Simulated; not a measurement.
`[F][Al]1[NH]C[S]1` → `F[CH]1[NH][Al]1[SH]`  (isomerisation)

Calculated with an electronic-structure code (gas phase, PBE0-D4/def2-TZVP geometries, no zero-point term in ΔE). CBS: MP2 limit from def2 TZ/QZ plus the TZ coupled-cluster correction, frozen cores. DFT in def2-TZVPP. B3LYP here is the variant with VWN-RPA as its local correlation; programs differ in this. Each species was taken in one conformer, which may not be the lowest.

(1) Is it downhill or uphill in electronic energy at CCSD(T)/CBS, and by how much? (Estimate.)

(2) What do these levels give: LDA (SPW92), revPBE-D4, B97M-V, B3LYP-D4, BHLYP-D4, BLYP, r2SCANh, CAM-B3LYP, LC-ωPBE, MP2/def2-SVP, CCSD(T)/def2-SVP, CCSD(T)/def2-TZVPP? (Estimate.)

(3) What do rigid-rotor, harmonic-oscillator terms from PBE0-D4/def2-TZVP frequencies (298.15 K, 1 bar) make of the CCSD(T)/CBS value? (An estimate is asked.)

Largest T1 diagnostic among the species: 0.014.

Answers

(1) The calculation gave: Uphill: ΔE = +81.6 kcal/mol.

(2) The calculation gave: LDA (SPW92) 73.7, revPBE-D4 74.6, B97M-V 77.8, B3LYP-D4 77.8, BHLYP-D4 81.9, BLYP 72.9, r2SCANh 78.6, CAM-B3LYP 78.4, LC-ωPBE 79.8, MP2/def2-SVP 81.1, CCSD(T)/def2-SVP 77.4, CCSD(T)/def2-TZVPP 80.5 kcal/mol.

(3) The calculation gave: ΔZPE = -2.8 kcal/mol, ΔH = +79.3 kcal/mol, ΔS = 16 J/(mol·K), ΔG = +78.1 kcal/mol.

At CCSD(T), def2-SVP lies −4.3 kcal/mol from the extrapolated value and def2-TZVPP −1.2 kcal/mol. The D4 term adds +1.2 kcal/mol with B3LYP and +0.5 kcal/mol with PBE0; it sums over pairs of atoms, weighted by their polarisabilities, and B3LYP, whose exchange is more repulsive, gets the larger term. Leaving LDA and LC-ωPBE aside and taking each functional with its dispersion term where it has one, the values, not all of them listed here, spread over 8.4 kcal/mol, from PBE-D4 to PBE-QIDH.

Wall times of runs on species here (8 atoms): revPBE-D4/def2-TZVPP single point (2 runs), 2.5 to 2.7 s each; LC-wPBE/def2-TZVPP single point (2 runs), 3 to 3.4 s each; BHLYP-D4/def2-TZVPP single point (2 runs), 3.5 to 4.1 s each; B3LYP-D4/def2-TZVPP single point (2 runs), 5.5 to 6 s each; PBE0-D4/def2-TZVP relaxation (2 runs), 37 to 48 s each; PBE0-D4/def2-TZVP vibrational analysis (2 runs), 2.4 to 2.7 min each. They ran on 2 threads of AMD EPYC 7B13 or Arm Neoverse V2. The hosts were shared with other jobs. The program was a development build.
